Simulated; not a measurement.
Program: an electronic-structure code.

Input:

```yaml
crystal:
  periodic: [false, false, false]
  atoms:
    - { symbol: B, position_ang: [-0.3689, -0.011, -0.388] }
    - { symbol: O, position_ang: [1.0041, 1.0119, -0.769] }
    - { symbol: O, position_ang: [-0.1347, -1.1558, -1.1323] }
    - { symbol: O, position_ang: [-1.5244, 0.7219, -0.3915] }
    - { symbol: H, position_ang: [1.3365, 1.0092, 0.458] }
    - { symbol: P, position_ang: [0.4618, -0.0213, 1.679] }
    - { symbol: H, position_ang: [1.6311, 0.4466, -1.2279] }
    - { symbol: H, position_ang: [-0.9182, -1.5521, -1.5104] }
    - { symbol: H, position_ang: [-1.8911, 0.942, -1.2481] }
    - { symbol: H, position_ang: [-0.5253, -0.0895, 2.6369] }
    - { symbol: H, position_ang: [0.9291, -1.3018, 1.8933] }
magnetization:
  spin_polarized: true
basis:
  gaussian: { orbitals: "6-31G" }
hamiltonian:
  xc: pbe0
md:
  timestep: 0.5
  n_steps: 25
  ensemble: nve
  temperature: 100.0
  initial_velocities: maxwell_boltzmann
  seed: 143029
  friction: 0.01
```

Launched with:

```bash
$ dft run input.yaml --threads 1 --pin off --max-ram 2048MiB --backend cpu --events-out ev --progress --plain --runs-dir out
```

Problem. What does the program answer?

Solution. The input was rejected before any iteration.

```
Error: invalid value for `md.friction`: only applies to ensemble: nvt_langevin or npt_langevin — drop it or switch ensemble
```

Timing: the PBE0/6-31G dynamics run behind this (11 atoms in its input) lasted 0.02 s of wall time on one thread of Arm Neoverse V1. The host was shared, so the time is rough. The program was a development build.
